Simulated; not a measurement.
The gradient vanishes at this geometry of SbH3 (point group D3h).

```xyz
4

Sb     0.0000     0.0000     0.0000
H      1.6355     0.0000     0.0000
H     -0.8178     1.4164     0.0000
H     -0.8178    -1.4164     0.0000
```
Charge 0, spin multiplicity 1.

Task: A frequency calculation with Hartree-Fock/def2-TZVP with def2 ECPs, restricted follows. What does it show?

Result: First-order saddle, 1226i cm⁻¹. Harmonic wavenumbers (cm⁻¹): 1226i, 781, 781, 2288, 2320, 2320. The lowest imaginary mode moves mainly H2, H3, H4. Stepping along it and relaxing lowers the energy by 198.6 kJ/mol: the bonds are kept, in a shape that is pyramidal, angles summing to 281° (that point against this one: H–Sb 1.70 against 1.64 Å; sorted bond angles differing by up to 26°), and the point group is then C3v (minimum).
